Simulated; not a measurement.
Results of a calculation; reference values are marked as such.
Q: Valence configurations of neutral uranium (all share [Rn]). Code: a radial shooting solver on a logarithmic mesh with Libxc functionals. Model: Dirac Kohn-Sham, PBE, spin-unpolarised, spherical densities, point nucleus; open shells fill j = l - 1/2 first. Order these by energy: 5f3 6d1 7s2; 5f6; 5f4 6d1 7s1; 5f3 6d1 7s1.5 7p0.5; 5f2 6d2 7s2; 5f3 6d3; 5f4 7s2; 5f3 6d0.5 7s2 7p0.5; 5f3 7s2 7p1; 5f2.5 6d1.5 7s2.

A: From the lowest, in eV above it: 5f3 6d1 7s2 0.000; 5f4 7s2 0.080; 5f3 6d0.5 7s2 7p0.5 0.567; 5f2.5 6d1.5 7s2 0.681; 5f3 7s2 7p1 1.308; 5f3 6d1 7s1.5 7p0.5 1.324; 5f2 6d2 7s2 1.905; 5f4 6d1 7s1 2.133; 5f3 6d3 3.636; 5f6 7.866. NIST lists [Rn] 5f3 6d1 7s2 as the ground configuration; this level of theory agrees among the configurations tried. The energies are those of spherical spin-averaged densities, not of single terms.

Timing: 10 timed runs behind this took 0.22 to 1.9 s of wall time each (median 0.23 s), on one thread (processor not recorded).
